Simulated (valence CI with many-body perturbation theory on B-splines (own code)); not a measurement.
# E1 line list for Rf

Computed by relativistic CI+MBPT: four valence electrons over a frozen Dirac-Fock core [Rn] 5f14, a basis of 7 s, 7 p, 8 d, 6 f, 4 g, 1 h functions for each j, with the one-electron correlation potential Σ1, the two-electron term Σ2, the three-electron term Σ3, Breit, model QED; selected CI, second order for the rest, scaled by the run's own slope (own B-spline code, finite nucleus).

For open d shells near neutrality this method errs by about 400 cm⁻¹ on average, and by 1,000 to 3,000 in the worst levels. Among the levels kept, up to 440 cm⁻¹ of a level comes from second order outside the variational space, and about a tenth of that is noise between levels of different J, which matters for small intervals.

Lines 51 to 100 of 496 in falling wavelength, among levels below 42760 cm⁻¹, chosen from the strongest by gf and those to the six lowest levels. Wavelengths and rates use the calculated energies, so an error of 400 cm⁻¹ moves a line at 1759 nm by 7 % and its rate by three times that or more. Electric multipoles are in the length gauge, E1 and E2 with the static RPA response of the core. Weak lines are less certain than strong ones. Lines between different terms over intervals too small for the method are left out, as are lines whose strength nearly cancels. The highest levels of a list are the least certain.

Names give the largest LS component (configuration and term), which can be under half, so a name can repeat, a term be missing and a line seem to break the LS rules; names also repeat where a configuration has a term twice. Letters in brackets count levels of one name in rising energy.

```csv
λ vac (nm),Upper,Lower,A (s⁻¹),log gf,Branch %
1759,6d2 7s 7p 3G°_3 [b],6d3 7s 5P_2 [b],3.75e+05,-0.91,0.2
1756,6d 7s2 9s 3D_1,6d2 7s 7p 3F°_2 [a],2.94e+05,-1.39,1.0
1756,6d2 7s 7p 5D°_2 [a],6d3 7s 5P_2 [a],1.70e+05,-1.41,0.5
1753,6d 6f 7s2 3G°_4,6d 7s2 8s 3D_3 [b],1.77e+06,-0.13,6.9
1728,6d 7s2 8p 3D°_1,6d 7s2 8s 3D_2,3.33e+06,-0.35,5.0
1708,6d 7s2 8p 3F°_2,6d 7s2 8s 3D_2,4.62e+06,0.00,27.5
1678,6d2 7s 7p 5F°_3 [a],6d3 7s 5F_3,3.03e+05,-1.05,1.2
1665,6d2 7s 7p 3G°_4,6d3 7s 3H_4,2.68e+05,-1.00,0.5
1647,6d3 7s 3D_1,6d2 7s 7p 5F°_1,2.32e+05,-1.55,0.5
1646,6d 7s2 8p 3D°_2,7s2 7p2 3P_1,1.80e+05,-1.44,0.9
1611,6d 7s2 9p 3D°_2,6d 7s2 8s 1D_2,2.65e+05,-1.29,0.9
1609,6d2 7s 7p 5F°_2,6d3 7s 5F_2,5.25e+05,-0.99,2.3
1609,6d2 7s 7p 5D°_2 [b],6d3 7s 5P_2 [b],4.39e+05,-1.07,1.3
1597,6d 7s2 9p 3F°_2 [a],6d3 7s 3F_2 [a],9.33e+05,-0.75,0.6
1595,6d2 7s 7p 5D°_2 [b],6d3 7s 3D_1,1.54e+05,-1.53,0.5
1582,6d2 7s 7p 3G°_3 [c],6d3 7s 3H_4,1.09e+05,-1.54,0.1
1582,6d 7s2 8p 3D°_1,6d 7s2 8s 3D_1,3.51e+06,-0.40,5.2
1580,6d2 7s 7p 5F°_1,6d3 7s 5F_1,6.31e+05,-1.15,2.2
1577,6d2 7s 7p 5D°_3,6d 7s2 8s 3D_2,1.61e+05,-1.38,1.4
1566,6d 7s2 7d 3G_4,6d2 7s 7p 5F°_3 [b],1.99e+05,-1.18,0.3
1565,6d 7s2 8p 3F°_2,6d 7s2 8s 3D_1,2.57e+06,-0.33,15.3
1565,6d 7s2 8p 3P°_1,7s2 7p2 3P_1,6.36e+05,-1.15,3.3
1551,6d2 7s 7p 3D°_1 [a],6d 7s2 8s 3D_2,4.86e+05,-1.28,1.0
1509,6d 7s2 9p 3F°_2 [a],6d 7s2 8s 3D_3 [a],1.11e+06,-0.72,0.7
1501,6d 7s2 8p 3D°_3,6d 7s2 8s 3D_3 [a],4.71e+06,0.05,7.7
1464,6d2 7s 7p 5F°_5,6d3 7s 3H_5 [a],6.01e+05,-0.67,5.5
1464,6d2 7s 7p 5S°_2 [a],6d 7s2 8s 3D_1,9.64e+05,-0.81,6.8
1445,6d2 7s 7p 3F°_2 [b],6d3 7s 5P_2 [b],5.74e+05,-1.05,0.2
1404,6d 7s2 8s 3D_2,6d2 7s 7p 5G°_3,2.73e+05,-1.39,0.3
1402,6d 7s2 7p 3P°_2 [a],6d2 7s2 3F_3,6.44e+04,-2.02,28.6
1397,6d2 7s 7p 5F°_4,6d3 7s 5F_4,1.06e+06,-0.55,20.7
1378,6d2 7s 7p 5P°_3,6d 7s2 8s 3D_3 [a],4.68e+05,-1.03,2.0
1372,6d 7s2 7p 3F°_3,6d2 7s2 3F_3,2.73e+05,-1.27,93.1
1365,6d 7s2 8s 3D_3 [b],6d2 7s 7p 5F°_3 [a],2.48e+05,-1.32,0.4
1363,6d2 7s 7p 5P°_3,6d3 7s 3H_4,1.71e+05,-1.48,0.7
1359,6d 7s2 8p 3D°_2,6d 7s2 8s 3D_2,5.59e+06,-0.11,29.4
1358,6d2 7s 7p 3G°_4,6d3 7s 3H_5 [a],9.85e+05,-0.61,1.8
1347,6d 7s2 8p 3F°_3,6d 7s2 8s 3D_2,8.02e+06,0.18,10.8
1340,6d 7s2 9p 3D°_2,6d 7s2 8s 3D_3 [a],1.10e+06,-0.83,3.8
1329,6d2 7s 7p 3D°_1 [b],6d3 7s 3D_1,1.48e+06,-0.93,0.6
1328,6d 6f 7s2 3G°_4,6d 7s2 8s 3D_3 [a],1.60e+05,-1.42,0.6
1315,6d 6f 7s2 3G°_4,6d3 7s 3H_4,1.47e+05,-1.46,0.6
1306,6d 7s2 8p 3D°_1,6d3 7s 5P_1,4.03e+05,-1.51,0.6
1304,6d 7s2 8p 3P°_1,6d 7s2 8s 3D_2,5.27e+06,-0.40,27.6
1302,6d2 7s 7p 5F°_2,6d3 7s 5F_1,2.87e+05,-1.44,1.2
1288,6d2 7s 7p 3F°_2 [b],6d3 7s 3G_3,1.23e+06,-0.82,0.5
1277,6d2 7s 7p 5D°_4,6d3 7s 5F_5,1.75e+06,-0.41,7.1
1268,6d2 7s 7p 5S°_2 [b],6d3 7s 5P_2 [b],2.37e+05,-1.54,0.4
1267,6d 7s2 8p 3D°_2,6d 7s2 8s 3D_1,5.92e+06,-0.15,31.2
1264,6d3 7s 3F_2 [a],6d 7s2 7p 1P°_1,3.99e+05,-1.32,3.0
```

The run behind this took 17 min (wall time) on one thread of Intel Xeon at 2.3 GHz. The host was shared, so the time is rough.
